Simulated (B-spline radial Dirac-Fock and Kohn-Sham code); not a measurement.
The computed values come from a radial B-spline solver: multi-electron Dirac-Fock with separately optimised hole states, Breit and Lamb-shift corrections added in first order. Free atoms and ions in their tabulated ground configurations, energies from the vacuum level.

Problem. Order these levels by binding energy, lowest first.
A. Mt⁷⁺ 5p1/2
B. Fm⁷⁺ 4d3/2
C. Po 4s
D. Bi⁴⁺ 4p3/2
E. Sn 3s
F. I 3d5/2

Solution. F (628.2 eV), A (689.3 eV), D (735.7 eV), E (895.7 eV), C (1002.7 eV), B (1196.3 eV).
